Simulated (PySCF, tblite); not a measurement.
Isomers of C5H13OPSi. Calculated harmonic vibrations of the isolated species, GFN2-xTB (tblite), most abundant isotopes, no scaling. This tight-binding method is rough: wavenumbers can miss measured ones by several per cent, in bad cases by 10 to 20. Modes of hydrogen on phosphorus and silicon can be 10 to 20 % off. One conformer each.

Electronic energies: PBE0-D3(BJ)/def2-SVP at its own geometries (PySCF, gas phase).

```json
{"SMILES": "C[Si@H]1CC[P@H](=O)CC1", "electronic energy, lowest = 0 (kJ/mol)": "0.0"}
{"SMILES": "C[SiH2]P1CCOCC1", "electronic energy, lowest = 0 (kJ/mol)": "99.5"}
{"SMILES": "[SiH3]CP1CCOCC1", "electronic energy, lowest = 0 (kJ/mol)": "140.5"}
```

How do GFN2-xTB zero-point energies change the relative energies?

```csv
SMILES,ZPE (kJ/mol),of it from modes above 1550 cm⁻¹,electronic (kJ/mol),"with ZPE, lowest = 0 (kJ/mol)",lowest mode (cm⁻¹),rings
C[Si@H]1CC[P@H](=O)CC1,443.6,222.4,0.0,0.0,58,1
C[SiH2]P1CCOCC1,441.9,220.9,99.5,97.8,31,1
[SiH3]CP1CCOCC1,435.1,215.7,140.5,132.0,45,1
```

The zero-point energies span 8.5 kJ/mol, from `[SiH3]CP1CCOCC1` to `C[Si@H]1CC[P@H](=O)CC1`. The order is unchanged.

And how do the electronic energies of GFN2-xTB itself compare?

`C[Si@H]1CC[P@H](=O)CC1` 0.0; `C[SiH2]P1CCOCC1` 147.9; `[SiH3]CP1CCOCC1` 148.6 kJ/mol, lowest = 0. Against the energies above, taken from the same isomer `C[Si@H]1CC[P@H](=O)CC1`, the largest difference is 48.4 kJ/mol. The two levels were optimised apart and needn't hold the same conformer.

What do entropy and thermal enthalpy add at 298.15 K and 1 bar (rigid rotor, harmonic oscillator, one conformer each)?

```
                SMILES  point group  symmetry number  S (J/(mol K))  H − H(0) (kJ/mol)  ZPE + H − H(0) − TS (kJ/mol)
C[Si@H]1CC[P@H](=O)CC1           Cs                1          415.1              30.03                         349.9
       C[SiH2]P1CCOCC1           C1                1          427.9              30.75                         345.1
       [SiH3]CP1CCOCC1           C1                1          416.9              29.67                         340.4
```

Wall times with 21 atoms in the input: PBE0-D3(BJ)/def2-SVP geometry optimisation in PySCF (3 runs), 62 s to 3.7 min each. They ran on one thread of various AMD EPYC and Arm Neoverse processors. The times give a sense of scale. The hosts were shared with other jobs.
